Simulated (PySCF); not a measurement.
Cl2OTi, triplet, geometry from GFN2-xTB (such geometries of metal compounds can be far from the true shape) (the triplet is an excited state: for Ti(IV), d0, a closed-shell singlet is the expected ground state).

PySCF was given this input:
```python
from pyscf import gto, scf, dft, solvent

mol = gto.M(
    atom='''
Ti   -0.25393257    0.19354860   -0.18169691
Cl    1.67846960   -0.12938756   -1.04236339
Cl   -0.69301964   -0.62172704    1.74748449
O    -1.39576661    1.06385988   -0.99871585
''',
    basis='6-31g',
    spin=2,
    verbose=3,
)

mf = dft.UKS(mol)
mf.xc = 'b3lyp'
mf = mf.PCM()
mf.with_solvent.method = 'IEF-PCM'
mf.with_solvent.eps = 2.3741
mf.kernel()
mf.analyze()
```

Question: What does this run give for the total energy, number of basis functions, dipole moment, HOMO energy, <S^2>?

Answer: 
| Quantity | Value |
|---|---|
| total energy | -1845.0594 Eh |
| number of basis functions | 62 |
| dipole moment | 0.64 D |
| HOMO energy | -6.32 eV |
| <S^2> | 2.007 |

These values belong to the state on which the SCF converged, which isn't shown to be the lowest.
